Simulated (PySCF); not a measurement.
Isomers of C6H11OPS.

All values: PBE0/pcSseg-1 (PySCF) at GFN2-xTB geometries, gas phase, one conformer each.

Question: Rank by the lowest IAO charge on any atom, lowest value first.
A. `[CH3:1][O:2][C:3]1=[CH:4][CH2:5][P@@:6]([CH3:7])(=[S:8])[CH2:9]1` with C1–O2–C3–C4 -2°, C3–C4–C5–P6 18°, C4–C5–P6–C7 82°, C5–P6–C9–C3 22°, O2–C3–C9–P6 163°
B. `[CH2:1]=[CH:2][P:3]1(=[O:4])[CH2:5][CH2:6][S:7][CH2:8][CH2:9]1` with C1–C2–P3–O4 0°, C2–P3–C5–C6 172°, P3–C5–C6–S7 -70°, C5–C6–S7–C8 67°, C6–S7–C8–C9 -67°
C. `[CH3:1]/[CH:2]=[CH:3]/[P@H:4](=[S:5])[CH2:6][C:7]([CH3:8])=[O:9]` with C2–C3–P4–S5 3°, C3–P4–C6–C7 -164°, P4–C6–C7–C8 -102°
D. `[CH3:1][C:2](=[O:3])[P:4]1[CH2:5][CH2:6][S:7][CH2:8][CH2:9]1` with C1–C2–P4–C5 -60°, C2–P4–C5–C6 -162°, P4–C5–C6–S7 72°, C5–C6–S7–C8 -63°, C6–S7–C8–C9 62°
E. `[CH2:1]=[CH:2][C@@H:3]1[C@H:4]([O:5][CH3:6])[CH2:7][P@H:8]1=[S:9]` with C1–C2–C3–C4 -130°, C3–C4–O5–C6 91°, C2–C3–C4–O5 -30°, C3–C4–C7–P8 22°, C4–C7–P8–S9 -143°, C2–C3–P8–C7 141°
F. `[CH3:1][S:2][CH2:3][P:4]1(=[O:5])[C:6]([CH3:7])=[C:8]1[CH3:9]` with C1–S2–C3–P4 50°, S2–C3–P4–O5 50°

Answer: B (-0.933 e), F (-0.889 e), A (-0.653 e), C (-0.603 e), E (-0.557 e), D (-0.478 e).

Question: Rank by LUMO energy, highest first.
A. `[CH3:1][S:2][CH2:3][P:4]1(=[O:5])[C:6]([CH3:7])=[C:8]1[CH3:9]` with C1–S2–C3–P4 50°, S2–C3–P4–O5 50°
B. `[CH3:1][C:2](=[O:3])[P:4]1[CH2:5][CH2:6][S:7][CH2:8][CH2:9]1` with C1–C2–P4–C5 -60°, C2–P4–C5–C6 -162°, P4–C5–C6–S7 72°, C5–C6–S7–C8 -63°, C6–S7–C8–C9 62°
C. `[CH2:1]=[CH:2][P:3]1(=[O:4])[CH2:5][CH2:6][S:7][CH2:8][CH2:9]1` with C1–C2–P3–O4 0°, C2–P3–C5–C6 172°, P3–C5–C6–S7 -70°, C5–C6–S7–C8 67°, C6–S7–C8–C9 -67°
D. `[CH3:1][O:2][C:3]1=[CH:4][CH2:5][P@@:6]([CH3:7])(=[S:8])[CH2:9]1` with C1–O2–C3–C4 -2°, C3–C4–C5–P6 18°, C4–C5–P6–C7 82°, C5–P6–C9–C3 22°, O2–C3–C9–P6 163°
E. `[CH3:1]/[CH:2]=[CH:3]/[P@H:4](=[S:5])[CH2:6][C:7]([CH3:8])=[O:9]` with C2–C3–P4–S5 3°, C3–P4–C6–C7 -164°, P4–C6–C7–C8 -102°
F. `[CH2:1]=[CH:2][C@@H:3]1[C@H:4]([O:5][CH3:6])[CH2:7][P@H:8]1=[S:9]` with C1–C2–C3–C4 -130°, C3–C4–O5–C6 91°, C2–C3–C4–O5 -30°, C3–C4–C7–P8 22°, C4–C7–P8–S9 -143°, C2–C3–P8–C7 141°

Answer: D (0.38 eV), A (-0.24 eV), F (-0.37 eV), C (-0.70 eV), B (-0.91 eV), E (-1.06 eV).

Question: Rank by dipole moment, highest first.
A. `[CH2:1]=[CH:2][P:3]1(=[O:4])[CH2:5][CH2:6][S:7][CH2:8][CH2:9]1` with C1–C2–P3–O4 0°, C2–P3–C5–C6 172°, P3–C5–C6–S7 -70°, C5–C6–S7–C8 67°, C6–S7–C8–C9 -67°
B. `[CH3:1][C:2](=[O:3])[P:4]1[CH2:5][CH2:6][S:7][CH2:8][CH2:9]1` with C1–C2–P4–C5 -60°, C2–P4–C5–C6 -162°, P4–C5–C6–S7 72°, C5–C6–S7–C8 -63°, C6–S7–C8–C9 62°
C. `[CH3:1]/[CH:2]=[CH:3]/[P@H:4](=[S:5])[CH2:6][C:7]([CH3:8])=[O:9]` with C2–C3–P4–S5 3°, C3–P4–C6–C7 -164°, P4–C6–C7–C8 -102°
D. `[CH2:1]=[CH:2][C@@H:3]1[C@H:4]([O:5][CH3:6])[CH2:7][P@H:8]1=[S:9]` with C1–C2–C3–C4 -130°, C3–C4–O5–C6 91°, C2–C3–C4–O5 -30°, C3–C4–C7–P8 22°, C4–C7–P8–S9 -143°, C2–C3–P8–C7 141°
E. `[CH3:1][O:2][C:3]1=[CH:4][CH2:5][P@@:6]([CH3:7])(=[S:8])[CH2:9]1` with C1–O2–C3–C4 -2°, C3–C4–C5–P6 18°, C4–C5–P6–C7 82°, C5–P6–C9–C3 22°, O2–C3–C9–P6 163°

Answer: E (5.71 D), D (5.13 D), C (4.67 D), A (2.96 D), B (2.40 D).

All values together:

```csv
SMILES,μ (D),HOMO (eV),LUMO (eV),lowest IAO charge (e),highest IAO charge (e),lowest Hirshfeld charge (e),highest Hirshfeld charge (e)
COC1=CC[P@@](C)(=S)C1,5.71,-6.37,0.38,-0.653 (C),+1.091 (P),-0.347 (S),+0.354 (P)
C=C[C@@H]1[C@H](OC)C[P@H]1=S,5.13,-6.51,-0.37,-0.557 (S),+0.914 (P),-0.319 (S),+0.303 (P)
C/C=C/[P@H](=S)CC(C)=O,4.67,-6.77,-1.06,-0.603 (S),+0.976 (P),-0.291 (S),+0.322 (P)
C=CP1(=O)CCSCC1,2.96,-6.57,-0.70,-0.933 (O),+1.517 (P),-0.393 (O),+0.428 (P)
CSCP1(=O)C(C)=C1C,5.14,-6.45,-0.24,-0.889 (O),+1.425 (P),-0.390 (O),+0.362 (P)
CC(=O)P1CCSCC1,2.40,-6.53,-0.91,-0.478 (C),+0.418 (P),-0.219 (O),+0.136 (P)
```

Conformers: `[CH3:1][O:2][C:3]1=[CH:4][CH2:5][P@@:6]([CH3:7])(=[S:8])[CH2:9]1` with C1–O2–C3–C4 -2°, C3–C4–C5–P6 18°, C4–C5–P6–C7 82°, C5–P6–C9–C3 22°, O2–C3–C9–P6 163°; `[CH2:1]=[CH:2][C@@H:3]1[C@H:4]([O:5][CH3:6])[CH2:7][P@H:8]1=[S:9]` with C1–C2–C3–C4 -130°, C3–C4–O5–C6 91°, C2–C3–C4–O5 -30°, C3–C4–C7–P8 22°, C4–C7–P8–S9 -143°, C2–C3–P8–C7 141°; `[CH3:1]/[CH:2]=[CH:3]/[P@H:4](=[S:5])[CH2:6][C:7]([CH3:8])=[O:9]` with C2–C3–P4–S5 3°, C3–P4–C6–C7 -164°, P4–C6–C7–C8 -102°; `[CH2:1]=[CH:2][P:3]1(=[O:4])[CH2:5][CH2:6][S:7][CH2:8][CH2:9]1` with C1–C2–P3–O4 0°, C2–P3–C5–C6 172°, P3–C5–C6–S7 -70°, C5–C6–S7–C8 67°, C6–S7–C8–C9 -67°; `[CH3:1][S:2][CH2:3][P:4]1(=[O:5])[C:6]([CH3:7])=[C:8]1[CH3:9]` with C1–S2–C3–P4 50°, S2–C3–P4–O5 50°; `[CH3:1][C:2](=[O:3])[P:4]1[CH2:5][CH2:6][S:7][CH2:8][CH2:9]1` with C1–C2–P4–C5 -60°, C2–P4–C5–C6 -162°, P4–C5–C6–S7 72°, C5–C6–S7–C8 -63°, C6–S7–C8–C9 62°.

Cost: 6 timed runs behind this (PBE0/pcSseg-1 NMR shielding; inputs of 20 atoms) needed 44 s to 2.4 min of wall time each (median 55 s), on one thread of Arm Neoverse V1 or Arm Neoverse V2 (where recorded). Some hosts were shared with other jobs, which can slow a run.
